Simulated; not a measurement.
Neutral seaborgium inside a hard spherical wall (all orbitals vanish at R), configuration held at [Rn] 5f14 6d4 7s2 and not refilled when levels cross. All-electron calculation, scalar-relativistic Kohn-Sham, LDA (Slater exchange, VWN5 correlation), spin-unpolarised, spherical densities, finite nucleus; Fermi nuclear charge, rms radius 5.97 fm (estimated from 0.836 A^(1/3) + 0.57 fm). Program: a radial shooting solver on a logarithmic mesh with Libxc functionals. Eigenvalues in eV, with the zero of energy where the potential of the charges vanishes at infinity; a dash marks a level that is unbound or too diffuse for the functional's potential to be trusted. A positive occupied level is held by the wall or, in an anion where self-interaction has pushed it up, behind a barrier. The pressure on the wall is -dE/dV.

R (bohr),E (hartree),kinetic (hartree),e(6p),e(5f),e(7s),e(6d),"e(7p, empty)","e(7d, empty)",pressure (GPa)
free,-40435.3367,51203.311,-40.574,-29.797,-7.042,-3.895,-1.269,-,0
20,-40435.3367,51203.311,-40.574,-29.797,-7.042,-3.895,-1.269,0.865,< 0.0001
10,-40435.3364,51203.315,-40.543,-29.765,-7.019,-3.868,-1.117,2.966,0.00949
8,-40435.3328,51203.347,-40.350,-29.566,-6.873,-3.700,-0.643,5.100,0.178
7,-40435.3231,51203.423,-39.997,-29.200,-6.589,-3.389,0.051,7.304,0.817
3,-40432.2568,51217.006,-21.842,-8.981,24.409,18.105,50.167,87.822,1360
2.5,-40427.6195,51236.362,-7.980,5.952,58.776,37.602,98.223,150.17,5740

Time and hardware: 7 timed runs behind this took 0.14 to 0.18 s of wall time each (median 0.16 s), on one thread (processor not recorded).
